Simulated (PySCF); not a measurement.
1-methylspiro(2.4)hepta-4,6-diene, C₈H₁₀.
Z-matrix (Å and degrees, PBE0-D3(BJ)/def2-SVP geometry), rows numbered from 1:
```
C 
C   1  1.5037
C   2  1.4782  1  122.08
C   3  1.5270  2   61.36  1   110.10
C   4  1.4752  2  120.91  3  -110.46
C   5  1.3543  4  108.38  2  -145.12
C   6  1.4597  5  108.98  4    -0.29
C   7  1.3550  6  109.17  5     0.16
H   1  1.1005  2  111.26  3  -149.71
H   1  1.1015  2  110.37  3    90.44
H   1  1.0993  2  111.69  3   -29.11
H   2  1.0949  1  114.33  3  -147.46
H   3  1.0933  2  118.15  4  -105.71
H   3  1.0923  2  119.60  4   106.11
H   5  1.0908  4  124.14  2    34.51
H   6  1.0909  5  126.13  4   179.64
H   7  1.0911  6  124.88  5  -179.66
H   8  1.0898  4  124.88  2   -36.24
```

The closed-shell ground state was solved at several levels (PySCF, density fitting, gas phase, non-relativistic).

| level | basis functions | HOMO (eV) | LUMO (eV) | gap (eV) | dipole (D) |
| --- | --- | --- | --- | --- | --- |
| B3LYP/pcJ-1 | 316 | -5.87 | -0.73 | 5.14 | 1.27 |
| PBE0/def2-SVPD | 240 | -6.13 | -0.62 | 5.51 | 1.30 |
| PBE0/pcSseg-1 | 186 | -6.12 | -0.56 | 5.56 | 1.32 |

Q: Estimate the row for B3LYP/pcSseg-1, a basis of 186 functions; the other rows only guide the guess.

A: HOMO -5.89 eV, LUMO -0.75 eV, gap 5.14 eV, dipole 1.29 D.

Q: How far do the dipole and the HOMO energy spread over the levels?

A: The dipole runs from 1.27 to 1.32 D (mean 1.29 D) and the HOMO from -6.13 to -5.87 eV.

Wall times with 18 atoms in the input: B3LYP/pcSseg-1 NMR shielding, 19 s; PBE0/pcSseg-1 NMR shielding, 22 s; TDDFT PBE0/def2-SVPD, 71 s; B3LYP/pcJ-1 indirect spin-spin coupling, 79 s. They ran on one thread (processor not recorded). This isn't a like-for-like benchmark.
